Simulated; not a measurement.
All-electron atom: Np3+ in [Rn] 5f4.

Method: Dirac Kohn-Sham, revPBE, spin-unpolarised, spherical densities, point nucleus; open shells are shared between the two j in proportion to 2j + 1; computed with a radial shooting solver on a logarithmic mesh with Libxc functionals.

Energy parts (eV):
| part | energy |
|---|---|
| total | -785826.49 |
| kinetic | 970465.41 |
| electron-nucleus | -2033385.96 |
| Hartree | 290382.58 |
| exchange-correlation | -13288.52 |

Orbitals (lengths in bohr, moments of r in powers of bohr; r(90%) holds 90 % of the orbital's charge):
orbital     occ.  eigenvalue (eV)   <1/r>  r(90%)
1s1/2          2        -118964.6   125.6  0.0249
2s1/2          2        -22327.44   31.79  0.0880
2p1/2          2        -21529.86   31.65  0.0762
2p3/2          4        -17487.87   23.07  0.0899
3s1/2          2        -5673.687   11.54   0.214
3p1/2          2        -5312.823   11.43   0.206
3p3/2          4        -4378.736   9.158   0.232
3d3/2          4        -3813.066   9.062   0.207
3d5/2          6        -3624.830   8.610   0.214
4s1/2          2        -1472.960   4.945   0.450
4p1/2          2        -1310.144   4.829   0.453
4p3/2          4        -1065.298   4.049   0.504
4d3/2          4        -807.7409   3.870   0.512
4d5/2          6        -762.8917   3.712   0.527
4f5/2          6        -424.2820   3.449   0.534
4f7/2          8        -412.4845   3.389   0.542
5s1/2          2        -347.2272   2.199   0.922
5p1/2          2        -283.6304   2.086   0.966
5p3/2          4        -224.9700   1.796    1.08
5d3/2          4        -132.1929   1.574    1.23
5d5/2          6        -123.4693   1.515    1.27
6s1/2          2         -72.5558  0.9302    2.03
6p1/2          2         -53.9594  0.8276    2.28
6p3/2          4         -44.0800  0.7123    2.59
5f5/2    1.71429         -27.3682  0.9928    2.13
5f7/2    2.28571         -26.3651  0.9683    2.19

The highest occupied level is 5f7/2 at -26.365 eV. Summed over all electrons, <r^2> = 51.69 bohr^2, which gives a Langevin (diamagnetic) susceptibility term of -40.9 x 10^-6 cm^3/mol.

Timing: the run behind this took 0.29 s (wall time) on one thread (processor not recorded).
